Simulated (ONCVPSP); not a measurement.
Cm (Z = 96): ONCV pseudisation with PBE, fully relativistic reference atom.

| Quantity | Value |
| --- | --- |
| Element | Cm (Z = 96) |
| Generator | ONCVPSP 4.0.1 |
| Type | optimised norm-conserving Vanderbilt (ONCV) |
| Functional | PBE |
| Relativity | fully relativistic |
| Frozen core | [Xe] 4f14 5d10 |
| Valence charge | 18 |
| Reference configuration | 5f6.5 6s2 6p6 6d1.5 7s2 |
| Partial waves | 6s+7s: rc 2.30 bohr, ncon 5, nbas 9, qcut 3.9 1/bohr, 2 projectors; 6p: rc 2.85 bohr, ncon 3, nbas 7, qcut 6.1 1/bohr, 2 projectors, debl 3.1 Ha; 6d: rc 3.85 bohr, ncon 3, nbas 8, qcut 4 1/bohr, 2 projectors, debl 0.9 Ha; 5f: rc 1.45 bohr, ncon 4, nbas 8, qcut 13.6 1/bohr, 2 projectors, debl 2.9 Ha |
| Local potential | polynomial inside 1.35 bohr (lpopt 3, dvloc0 2 Ha) |
| Core correction | Teter function, fcfact 5.5, rcfact 1.3 |

Open shells are filled in proportion to 2j + 1.

Does the generator finish with these settings?

Yes, a potential is produced and its reference levels are reproduced.

Estimate the cutoffs (Ha) at which the residual kinetic energy of the hardest occupied pseudo-wave falls to 1 and 0.1 mHa per electron.

62 Ha and 71 Ha.

Does the potential have ghost states?

No bound ghost flagged; GHOST(+) flagged for s at 51.8 eV, d5/2 at 62.2 eV, d3/2 at 83.7 eV.

Which valence shell sets the plane-wave cutoff?

5f: 62 Ha for 1 mHa per electron, against 14 Ha for 6s.

Tests: 5f7 6s2 6p6 6d1 7s2; 5f7 6s2 6p6 6d1 7s1; 5f7 6s2 6p6 6d1 7s0; 5f7 6s2 6p6 6d2 7s1. Which has the largest error in its energy relative to the reference configuration, and how large is it?

5f7 6s2 6p6 6d2 7s1, with +19 meV (all-electron minus pseudo) on -0.09 eV.

Time and hardware: the ONCVPSP run behind this took 14 s on one thread (processor not recorded).
